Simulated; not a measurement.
## Molecular dynamics of FH9O3Si3

input.yaml

```yaml
crystal:
  periodic: [false, false, false]
  atoms:
    - { symbol: Si, position_ang: [0.208938, 0.201417, 0.285357] }
    - { symbol: H, position_ang: [0.072053, 0.181814, 1.96562] }
    - { symbol: O, position_ang: [1.528096, -0.191714, -0.544958] }
    - { symbol: Si, position_ang: [2.238501, -1.458473, -1.321623] }
    - { symbol: H, position_ang: [1.379962, -1.947752, -2.412693] }
    - { symbol: H, position_ang: [3.51003, -0.976482, -1.882868] }
    - { symbol: H, position_ang: [2.508956, -2.553728, -0.37559] }
    - { symbol: O, position_ang: [-0.865277, 1.225352, -0.345999] }
    - { symbol: Si, position_ang: [-2.302071, 1.26718, -1.145082] }
    - { symbol: H, position_ang: [-3.35276, 0.659944, -0.305444] }
    - { symbol: H, position_ang: [-2.640686, 2.672393, -1.40901] }
    - { symbol: H, position_ang: [-2.214726, 0.527459, -2.414253] }
    - { symbol: O, position_ang: [-0.537983, -1.279047, 0.306698] }
    - { symbol: H, position_ang: [-1.267511, -1.416816, 0.893182] }
    - { symbol: F, position_ang: [1.144659, 1.625739, 1.064592] }
    - { symbol: H, position_ang: [0.624721, 0.983514, 1.868371] }
basis:
  gaussian: { orbitals: "6-31G*" }
hamiltonian:
  xc: hf
md:
  timestep: 0.5
  n_steps: 200
  ensemble: nve
  temperature: 300.0
  initial_velocities: maxwell_boltzmann
  seed: 7364
```

Launched with:

```bash
$ dft run input.yaml --threads 4 --pin off --max-ram 5120MiB --backend cpu --events-out ev --progress --plain --runs-dir out
```

It starts at the highest image of a converged band. Of that band: Neighbouring images differ by up to 3.6 eV, so the band resolves the path poorly. A vibrational analysis at the climbing image gives one clearly imaginary mode, 1638i cm⁻¹: a first-order saddle point.

Output, in part (one step line in 4, the closing report, with atoms numbered from 0):

```
md step     0: t =     0.00 fs  T =   300.0 K  F+E_penalty+E_count = -32548.90522436 eV  E_kin = 0.542892 eV  conserved = -32548.36233237 eV  (34 SCF iters)
md step     4: t =     2.00 fs  T =   249.7 K  F+E_penalty+E_count = -32548.81335349 eV  E_kin = 0.451918 eV  conserved = -32548.36143583 eV  (32 SCF iters)
md step     8: t =     4.00 fs  T =   185.3 K  F+E_penalty+E_count = -32548.69612646 eV  E_kin = 0.335240 eV  conserved = -32548.36088663 eV  (32 SCF iters)
md step    12: t =     6.00 fs  T =   181.5 K  F+E_penalty+E_count = -32548.68952716 eV  E_kin = 0.328371 eV  conserved = -32548.36115657 eV  (32 SCF iters)
md step    16: t =     8.00 fs  T =   214.7 K  F+E_penalty+E_count = -32548.74950074 eV  E_kin = 0.388452 eV  conserved = -32548.36104900 eV  (32 SCF iters)
md step    20: t =    10.00 fs  T =   306.0 K  F+E_penalty+E_count = -32548.91440797 eV  E_kin = 0.553815 eV  conserved = -32548.36059345 eV  (32 SCF iters)
md step    24: t =    12.00 fs  T =   462.3 K  F+E_penalty+E_count = -32549.20013878 eV  E_kin = 0.836519 eV  conserved = -32548.36361942 eV  (31 SCF iters)
md step    28: t =    14.00 fs  T =   515.9 K  F+E_penalty+E_count = -32549.29565906 eV  E_kin = 0.933676 eV  conserved = -32548.36198270 eV  (31 SCF iters)
md step    32: t =    16.00 fs  T =   555.3 K  F+E_penalty+E_count = -32549.36655221 eV  E_kin = 1.004850 eV  conserved = -32548.36170248 eV  (33 SCF iters)
md step    36: t =    18.00 fs  T =   672.1 K  F+E_penalty+E_count = -32549.57819401 eV  E_kin = 1.216322 eV  conserved = -32548.36187238 eV  (32 SCF iters)
md step    40: t =    20.00 fs  T =   815.1 K  F+E_penalty+E_count = -32549.84006118 eV  E_kin = 1.475107 eV  conserved = -32548.36495406 eV  (33 SCF iters)
md step    44: t =    22.00 fs  T =   754.7 K  F+E_penalty+E_count = -32549.72626172 eV  E_kin = 1.365681 eV  conserved = -32548.36058057 eV  (32 SCF iters)
md step    48: t =    24.00 fs  T =   781.4 K  F+E_penalty+E_count = -32549.77563479 eV  E_kin = 1.414006 eV  conserved = -32548.36162836 eV  (33 SCF iters)
md step    52: t =    26.00 fs  T =   890.0 K  F+E_penalty+E_count = -32549.97210229 eV  E_kin = 1.610547 eV  conserved = -32548.36155498 eV  (32 SCF iters)
md step    56: t =    28.00 fs  T =  1006.4 K  F+E_penalty+E_count = -32550.18685449 eV  E_kin = 1.821245 eV  conserved = -32548.36560995 eV  (32 SCF iters)
md step    60: t =    30.00 fs  T =   933.2 K  F+E_penalty+E_count = -32550.04871730 eV  E_kin = 1.688727 eV  conserved = -32548.35999070 eV  (32 SCF iters)
md step    64: t =    32.00 fs  T =  1072.6 K  F+E_penalty+E_count = -32550.30446302 eV  E_kin = 1.940993 eV  conserved = -32548.36347047 eV  (33 SCF iters)
md step    68: t =    34.00 fs  T =  1131.6 K  F+E_penalty+E_count = -32550.41019758 eV  E_kin = 2.047717 eV  conserved = -32548.36248072 eV  (33 SCF iters)
md step    72: t =    36.00 fs  T =  1109.1 K  F+E_penalty+E_count = -32550.36948951 eV  E_kin = 2.007052 eV  conserved = -32548.36243736 eV  (33 SCF iters)
md step    76: t =    38.00 fs  T =  1136.3 K  F+E_penalty+E_count = -32550.41839004 eV  E_kin = 2.056279 eV  conserved = -32548.36211054 eV  (32 SCF iters)
md step    80: t =    40.00 fs  T =  1237.1 K  F+E_penalty+E_count = -32550.60139656 eV  E_kin = 2.238696 eV  conserved = -32548.36270016 eV  (33 SCF iters)
md step    84: t =    42.00 fs  T =  1247.8 K  F+E_penalty+E_count = -32550.62112867 eV  E_kin = 2.258044 eV  conserved = -32548.36308422 eV  (32 SCF iters)
md step    88: t =    44.00 fs  T =  1197.9 K  F+E_penalty+E_count = -32550.52829032 eV  E_kin = 2.167811 eV  conserved = -32548.36047943 eV  (32 SCF iters)
md step    92: t =    46.00 fs  T =  1315.2 K  F+E_penalty+E_count = -32550.74519178 eV  E_kin = 2.379953 eV  conserved = -32548.36523854 eV  (32 SCF iters)
md step    96: t =    48.00 fs  T =  1257.1 K  F+E_penalty+E_count = -32550.63633782 eV  E_kin = 2.274808 eV  conserved = -32548.36152939 eV  (32 SCF iters)
md step   100: t =    50.00 fs  T =  1206.9 K  F+E_penalty+E_count = -32550.54616099 eV  E_kin = 2.184028 eV  conserved = -32548.36213303 eV  (32 SCF iters)
md step   104: t =    52.00 fs  T =  1190.6 K  F+E_penalty+E_count = -32550.51457691 eV  E_kin = 2.154497 eV  conserved = -32548.36007942 eV  (32 SCF iters)
md step   108: t =    54.00 fs  T =  1292.1 K  F+E_penalty+E_count = -32550.70352588 eV  E_kin = 2.338196 eV  conserved = -32548.36532994 eV  (32 SCF iters)
md step   112: t =    56.00 fs  T =  1185.5 K  F+E_penalty+E_count = -32550.50638335 eV  E_kin = 2.145334 eV  conserved = -32548.36104981 eV  (33 SCF iters)
md step   116: t =    58.00 fs  T =  1197.7 K  F+E_penalty+E_count = -32550.52980353 eV  E_kin = 2.167343 eV  conserved = -32548.36246100 eV  (32 SCF iters)
md step   120: t =    60.00 fs  T =  1262.7 K  F+E_penalty+E_count = -32550.64644984 eV  E_kin = 2.284957 eV  conserved = -32548.36149301 eV  (32 SCF iters)
md step   124: t =    62.00 fs  T =  1277.3 K  F+E_penalty+E_count = -32550.67545722 eV  E_kin = 2.311386 eV  conserved = -32548.36407143 eV  (33 SCF iters)
md step   128: t =    64.00 fs  T =  1174.3 K  F+E_penalty+E_count = -32550.48498071 eV  E_kin = 2.125029 eV  conserved = -32548.35995181 eV  (32 SCF iters)
md step   132: t =    66.00 fs  T =  1270.6 K  F+E_penalty+E_count = -32550.66274226 eV  E_kin = 2.299242 eV  conserved = -32548.36349994 eV  (32 SCF iters)
md step   136: t =    68.00 fs  T =  1313.5 K  F+E_penalty+E_count = -32550.73868257 eV  E_kin = 2.377049 eV  conserved = -32548.36163317 eV  (32 SCF iters)
md step   140: t =    70.00 fs  T =  1278.8 K  F+E_penalty+E_count = -32550.67755677 eV  E_kin = 2.314230 eV  conserved = -32548.36332648 eV  (33 SCF iters)
md step   144: t =    72.00 fs  T =  1217.6 K  F+E_penalty+E_count = -32550.56358821 eV  E_kin = 2.203376 eV  conserved = -32548.36021248 eV  (33 SCF iters)
md step   148: t =    74.00 fs  T =  1353.6 K  F+E_penalty+E_count = -32550.81481757 eV  E_kin = 2.449497 eV  conserved = -32548.36532064 eV  (32 SCF iters)
md step   152: t =    76.00 fs  T =  1282.4 K  F+E_penalty+E_count = -32550.68152919 eV  E_kin = 2.320724 eV  conserved = -32548.36080527 eV  (32 SCF iters)
md step   156: t =    78.00 fs  T =  1243.6 K  F+E_penalty+E_count = -32550.61258558 eV  E_kin = 2.250518 eV  conserved = -32548.36206710 eV  (32 SCF iters)
md step   160: t =    80.00 fs  T =  1251.5 K  F+E_penalty+E_count = -32550.62557646 eV  E_kin = 2.264703 eV  conserved = -32548.36087389 eV  (33 SCF iters)
md step   164: t =    82.00 fs  T =  1351.4 K  F+E_penalty+E_count = -32550.81079143 eV  E_kin = 2.445490 eV  conserved = -32548.36530159 eV  (32 SCF iters)
md step   168: t =    84.00 fs  T =  1242.9 K  F+E_penalty+E_count = -32550.61018693 eV  E_kin = 2.249166 eV  conserved = -32548.36102138 eV  (32 SCF iters)
md step   172: t =    86.00 fs  T =  1235.8 K  F+E_penalty+E_count = -32550.59852016 eV  E_kin = 2.236267 eV  conserved = -32548.36225282 eV  (34 SCF iters)
md step   176: t =    88.00 fs  T =  1266.3 K  F+E_penalty+E_count = -32550.65412576 eV  E_kin = 2.291607 eV  conserved = -32548.36251864 eV  (34 SCF iters)
md step   180: t =    90.00 fs  T =  1242.9 K  F+E_penalty+E_count = -32550.61199135 eV  E_kin = 2.249128 eV  conserved = -32548.36286319 eV  (33 SCF iters)
md step   184: t =    92.00 fs  T =  1205.5 K  F+E_penalty+E_count = -32550.54331522 eV  E_kin = 2.181485 eV  conserved = -32548.36183026 eV  (32 SCF iters)
md step   188: t =    94.00 fs  T =  1236.8 K  F+E_penalty+E_count = -32550.59993273 eV  E_kin = 2.238134 eV  conserved = -32548.36179920 eV  (32 SCF iters)
md step   192: t =    96.00 fs  T =  1280.4 K  F+E_penalty+E_count = -32550.68049093 eV  E_kin = 2.317103 eV  conserved = -32548.36338792 eV  (33 SCF iters)
md step   196: t =    98.00 fs  T =  1225.1 K  F+E_penalty+E_count = -32550.57833246 eV  E_kin = 2.216970 eV  conserved = -32548.36136284 eV  (34 SCF iters)
md step   200: t =   100.00 fs  T =  1274.3 K  F+E_penalty+E_count = -32550.66991808 eV  E_kin = 2.306036 eV  conserved = -32548.36388214 eV  (34 SCF iters)
Total energy: -32550.66991808 eV, -1196.2150558528 hartree
Atom 0 at    -0.310423    -0.659772     0.289849 Å, force    -0.834898    -0.620934    -2.131910 eV/Å
Atom 1 at    -0.300330    -0.684322     1.670813 Å, force     0.020656    -0.029037     2.033561 eV/Å
Atom 2 at     1.251073    -0.779079    -0.175276 Å, force     0.179762    -0.120575    -0.648214 eV/Å
Atom 3 at     2.304578    -1.279762    -1.375033 Å, force    -1.012472    -0.089893     0.896277 eV/Å
Atom 4 at     1.860755    -0.637286    -2.612627 Å, force     0.198777    -0.015829    -0.285449 eV/Å
Atom 5 at     3.670048    -0.891774    -0.997809 Å, force    -0.013963    -0.045256    -0.076856 eV/Å
Atom 6 at     2.172968    -2.769471    -1.491550 Å, force     0.186798     0.477933    -0.060189 eV/Å
Atom 7 at    -1.123050     0.650141    -0.193848 Å, force    -0.367013     0.576592    -0.848192 eV/Å
Atom 8 at    -2.270335     1.351345    -1.208012 Å, force     0.585851    -1.611357     0.297632 eV/Å
Atom 9 at    -3.612531     0.693571    -1.063933 Å, force     0.538240     0.315029     0.073311 eV/Å
Atom 10 at    -2.276279     2.714414    -0.774067 Å, force    -0.261088     0.909648     0.039719 eV/Å
Atom 11 at    -1.890342     1.236058    -2.650805 Å, force     0.019193     0.068107     0.474525 eV/Å
Atom 12 at    -1.200785    -1.916777    -0.359451 Å, force     1.036270     0.374082     0.200849 eV/Å
Atom 13 at    -0.665364    -2.637057    -0.666231 Å, force    -0.269090    -0.180494     0.040115 eV/Å
Atom 14 at     2.636962     3.920283     1.506544 Å, force     0.563518     1.293992    -0.135068 eV/Å
Atom 15 at     2.288278     3.104286     1.590678 Å, force    -0.570541    -1.302008     0.129888 eV/Å
Dipole moment:     0.139858    -0.509172    -0.256169 e Å
```

All steps were run. The conserved energy stayed within 0.24 meV per atom of its start (net change -0.097 meV per atom), so the integration is sound. The kinetic energy rose, since the run started high on the potential surface and went downhill. It ends in pieces (FH + H8O3Si3), so much of that is their flight and rotation, not heat. A run of 0.1 ps of so small a system gives no equilibrium averages. The orbitals stay closed-shell, which can raise the energy where a bond breaks towards radicals; this wasn't checked here.

Between its relaxed ends the band would form Si1–F15, H2–H16 and break Si1–H2, F15–H16. These pairs go: Si1–F15 1.87 → 5.58 Å, H2–H16 0.98 → 4.59 Å, Si1–H2 1.69 → 1.38 Å, F15–H16 1.15 → 0.89 Å. In the last frame they stand as before the step (other bonds may differ from the relaxed reactants and products). It ends as FH + H8O3Si3. Pairs count as bonded within 1.25 times the sum of covalent radii (0.12 Å more for H–H).

Last frame:

```xyz
16
Properties=species:S:1:pos:R:3
Si -0.310 -0.660 0.290
H -0.300 -0.684 1.671
O 1.251 -0.779 -0.175
Si 2.305 -1.280 -1.375
H 1.861 -0.637 -2.613
H 3.670 -0.892 -0.998
H 2.173 -2.769 -1.492
O -1.123 0.650 -0.194
Si -2.270 1.351 -1.208
H -3.612 0.694 -1.064
H -2.276 2.714 -0.774
H -1.890 1.236 -2.651
O -1.201 -1.917 -0.359
H -0.665 -2.637 -0.666
F 2.637 3.920 1.506
H 2.288 3.104 1.591
```

The run took 9.5 min on 4 threads of Arm Neoverse N1 (shared host), peak memory 0.36 GiB.
